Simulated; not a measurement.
One change: `[NH2][Ta]([NH2])([OH])=[S]` becomes `[NH2][Ta]([NH2])([F])=[S]`.

PBE0-D4/def2-TZVP geometries, multiplicity 1. Each molecule was computed in one conformer, which needn't be the lowest.

Elements past krypton have def2 core potentials.

```
                                                                                  property  `[NH2][Ta]([NH2])([OH])=[S]`
                                                   HOMO–LUMO gap (ωB97M-V/def2-TZVPP) / eV                         10.56
ideal-gas entropy at 298 K and 1 bar (rigid rotor, harmonic PBE0-D4/def2-TZVP) / J/(mol·K)                           388
                                                       LUMO energy (B3LYP/def2-TZVPP) / eV                         -1.09
                                                     HOMO energy (ωB97M-V/def2-TZVPP) / eV                         -9.37
                                        size of the dipole moment (ωB97M-V/def2-TZVPP) / D                          3.45
                                                       HOMO–LUMO gap (PBE/def2-TZVPP) / eV                          4.36
```

Task: Give the same properties after the change, and the shifts. (Estimate.)

Result: the program gave:
```csv
property,`[NH2][Ta]([NH2])([F])=[S]`,shift
HOMO–LUMO gap (ωB97M-V/def2-TZVPP) / eV,10.37,-0.19
"ideal-gas entropy at 298 K and 1 bar (rigid rotor, harmonic PBE0-D4/def2-TZVP) / J/(mol·K)",374,-14
LUMO energy (B3LYP/def2-TZVPP) / eV,-1.41,-0.32
HOMO energy (ωB97M-V/def2-TZVPP) / eV,-9.54,-0.17
size of the dipole moment (ωB97M-V/def2-TZVPP) / D,4.58,1.13
HOMO–LUMO gap (PBE/def2-TZVPP) / eV,4.22,-0.14
```

With PBE0 the HOMO falls by 0.18 eV and the LUMO falls by 0.32 eV, so the gap narrows by about 0.14 eV. PBE moves the HOMO by -0.17 eV and ωB97M-V by -0.17 eV. The zero-point energy changes by -27.4 kJ/mol with -3 modes. Dipoles are sizes alone; their direction can turn.

B3LYP here is the variant with VWN-RPA as its local correlation; programs differ in this.

Wall times of runs on species here (9 to 10 atoms): PBE0-D4/def2-TZVPP single point (2 runs), 3.1 to 7 s each on 2 to 4 threads; B97M-V/def2-TZVPP single point (2 runs), 8.5 to 16 s each on 2 to 4 threads; PBE0-D4/def2-TZVP relaxation (2 runs), 20 to 22 s each on 2 to 4 threads, plus one NVIDIA H100 GPU for one of the runs; PBE0-D4/def2-TZVP vibrational analysis (2 runs), 81 s to 1.9 min each on 2 to 4 threads, plus one NVIDIA H100 GPU for one of the runs. The processor was AMD EPYC 7R13 (where recorded). Some hosts and some GPUs were shared, so the times are rough. The program was a development build.
